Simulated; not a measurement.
Isolated molecules relaxed with PBE0-D4/def2-TZVP; ΔE leaves out vibrations. CCSD(T)/CBS is the MP2 limit (def2-TZVPP, def2-QZVPP) plus CCSD(T) − MP2 in def2-TZVPP, frozen cores. This one scheme is used for every species. DFT in def2-TZVPP. B3LYP here is the variant with VWN-RPA as its local correlation; programs differ in this. One conformer a species, not always the lowest.

`CCN([SiH3])P` + H₂S → `PS` + `CCN[SiH3]`  (ligand exchange at a P–N bond)

`CCN([SiH3])P`:

Z-matrix (Å, degrees):
```
C
C 1 1.517
H 1 1.092 2 111.1
H 1 1.093 2 110.5 3 -119.7
H 1 1.092 2 110.9 3 120.3
N 2 1.462 1 113.7 3 -60.0
H 2 1.097 1 109.5 3 178.5
H 2 1.096 1 110.1 3 62.0
P 6 1.699 2 121.1 1 79.6
Si 6 1.732 2 118.1 1 -96.9
H 9 1.428 6 101.7 2 -48.4
H 9 1.428 6 99.5 2 45.7
H 10 1.491 6 112.0 2 64.4
H 10 1.490 6 109.3 2 -53.8
H 10 1.481 6 108.4 2 -174.7
```

H₂S:

```xyz
3

S     0.515   -0.076   -0.337
H    -0.598   -0.805   -0.163
H     0.083    0.880    0.500
```

`PS`:

Cartesian coordinates in Å:
```
P -0.193 -0.772 -0.098
S 0.013 1.319 0.154
H 0.708 -1.171 0.924
H 0.779 -0.930 -1.120
H -1.308 1.554 0.141
```

`CCN[SiH3]`:

Z-matrix (Å, degrees):
```
C
C 1 1.516
H 1 1.092 2 110.6
H 1 1.093 2 111.0 3 120.8
H 1 1.094 2 110.8 3 -119.6
N 2 1.449 1 111.9 3 58.7
H 2 1.096 1 109.3 3 -60.7
H 2 1.100 1 109.4 3 -176.5
Si 6 1.715 2 123.6 1 -150.6
H 6 1.009 2 113.3 1 55.1
H 9 1.488 6 108.6 2 54.2
H 9 1.496 6 115.4 2 -65.4
H 9 1.486 6 107.4 2 174.2
```

Task: Is it downhill or uphill in electronic energy at CCSD(T)/CBS, and by how much? (Estimate.)

Result: the program gave: Downhill: ΔE = -3.3 kcal/mol.

Task: What do these levels give: r2SCAN-D4, B3LYP-D4, ωB97X-V, PBE, HF/def2-TZVPP, CCSD(T)/def2-TZVPP? (An estimate is asked.)

Result: Computed: r2SCAN-D4 -5.2, B3LYP-D4 -3.6, ωB97X-V -3.5, PBE -7.4, HF/def2-TZVPP -5.4, CCSD(T)/def2-TZVPP -2.4 kcal/mol.

Largest T1 diagnostic among the species: 0.012.

The D4 term adds +3.1 kcal/mol with B3LYP and +1.8 kcal/mol with PBE0; it sums over pairs of atoms, weighted by their polarisabilities, and B3LYP, whose exchange is more repulsive, gets the larger term. In def2-TZVPP, CCSD(T) changes the Hartree–Fock value by +3.0 kcal/mol (the triples alone add +0.4 kcal/mol) and MP2 changes it by +3.3 kcal/mol.

Wall times of runs on species here (3 to 15 atoms): PBE0-D4/def2-TZVPP single point (4 runs), 0.25 to 14 s each on 2 to 4 threads, plus one NVIDIA H100 GPU for one of the runs; r2SCAN-D4/def2-TZVPP single point (4 runs), 0.45 to 14 s each on 2 to 4 threads, plus one NVIDIA H100 GPU for one of the runs; PBE0-D4/def2-TZVP vibrational analysis (3 runs), 2.9 s to 5 min each on 2 to 4 threads; MP2/def2-QZVPP single point (2 runs), 16 to 50 s each on 2 to 4 threads, plus one NVIDIA H100 GPU for one of the runs. They ran on various AMD EPYC and Arm Neoverse processors (where recorded). Some hosts and some GPUs were shared with other jobs. The program was a development build.
